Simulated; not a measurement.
A set of 12 reactions (ligand exchange), with CCSD(T)/CBS values in kJ/mol:

```
                                                             reaction      ΔE
                   `[CH3][InH][CH3]` + CH₃OH → `C[O][InH][CH3]` + CH₄   -70.2
         `B[NH][GaH2]` + `C=C[SiH2]N` → `BN[SiH2]C=C` + `[NH2][GaH2]`   -10.4
                      `BB(C)CC` + `CS[SiH2]O` → `BO[SiH2]SC` + `CBCC`  -147.3
                      `FB[SiH3]` + `OC(F)(F)F` → `FBOC(F)(F)F` + SiH₄  -159.5
        `[BH2][AlH][OH]` + `[SH][GeH3]` → `B[S][GeH3]` + `[OH][AlH2]`  -128.2
                  `BBO` + `O=[C](O)[GeH3]` → `BO[C](=O)[GeH3]` + `BO`  -133.4
              `C[S][In]([Cl])[Cl]` + HI → `[Cl][In]([Cl])[I]` + CH₃SH   -54.6
`NC(=O)N[SiH3]` + `O[SiH2][SiH3]` → `[SiH3]O[SiH2][SiH3]` + `NC(N)=O`   -51.5
                          `BC1OC1=C` + `CNCN` → `BN(C)CN` + `C=C1CO1`  -140.5
                                            `CBO` + H–F → `OBF` + CH₄  -146.3
                    `CB(Cl)CBr` + `O[SiH3]` → `CB(Cl)O[SiH3]` + `CBr`  -130.2
                  `C[SiH2][SiH](O)F` + NH₃ → `N[SiH2][SiH](O)F` + CH₄   -43.8
```

Gas-phase electronic energies from the program, PBE0-D4/def2-TZVP geometries. CCSD(T)/CBS is the MP2 limit (def2-TZVPP, def2-QZVPP) plus CCSD(T) − MP2 in def2-TZVPP, frozen cores. This one scheme is used for every species. DFT in def2-TZVPP. B3LYP here is the variant with VWN-RPA as its local correlation; programs differ in this. Elements past krypton have def2 core potentials. For Br, Ga, Ge, I, In outer-core shells are correlated without core-valence functions, which leaves a few kJ/mol of doubt a bond. Scalar relativity is left out up to krypton. One conformer a species, not always the lowest.

**Question.** Give the mean, mean absolute and largest difference (level minus CCSD(T)/CBS, kJ/mol) for: PBE-D4, r2SCAN-D4, PBE0-D4, ωB97X-V, B2PLYP, PBE0, B3LYP, HF/def2-TZVPP, MP2/def2-TZVPP, CCSD/def2-TZVPP, CCSD(T)/def2-TZVPP, HF/def2-QZVPP, MP2/def2-QZVPP, SCS-MP2/def2-QZVPP. (Estimate.)

**Answer.** The calculation gave: 
```csv
level,mean,mean absolute,largest
PBE-D4,4.8,5.6,15.0
r2SCAN-D4,-0.6,4.0,-9.5
PBE0-D4,3.8,3.9,12.5
ωB97X-V,0.4,2.7,-6.1
B2PLYP,-3.0,3.4,-11.1
PBE0,4.0,4.5,14.0
B3LYP,-1.7,3.4,-13.2
HF/def2-TZVPP,-6.6,12.1,-23.8
MP2/def2-TZVPP,-2.3,4.1,-10.5
CCSD/def2-TZVPP,-0.2,2.8,6.0
CCSD(T)/def2-TZVPP,-0.2,2.2,6.2
HF/def2-QZVPP,-7.1,12.5,-23.7
MP2/def2-QZVPP,-2.4,3.0,-10.0
SCS-MP2/def2-QZVPP,-3.0,3.3,-6.5
```

The largest T1 diagnostic in the set is 0.015, for `BO[C](=O)[GeH3]` (customary mark 0.02).

CCSD(T)/CBS is a level of theory with its own doubt, and the functionals carry their triple-zeta basis error, so these figures describe this set and don't rank the functionals.

Wall times of runs on species here (2 to 15 atoms): PBE-D4/def2-TZVPP single point (46 runs), 0.2 to 6 s each; r2SCAN-D4/def2-TZVPP single point (46 runs), 0.5 to 12 s each; wB97X-V/def2-TZVPP single point (46 runs), 0.4 to 18 s each; PBE0-D4/def2-TZVP relaxation (46 runs), 0.76 s to 3.1 min each; MP2/def2-QZVPP single point (35 runs), 4.3 to 55 s each; PBE0-D4/def2-TZVP vibrational analysis (41 runs), 1.2 s to 5.3 min each. They ran on 2 to 4 threads of various AMD EPYC, Arm Neoverse and Intel Xeon processors (where recorded). Some hosts were shared, so the times are rough. The program was a development build.
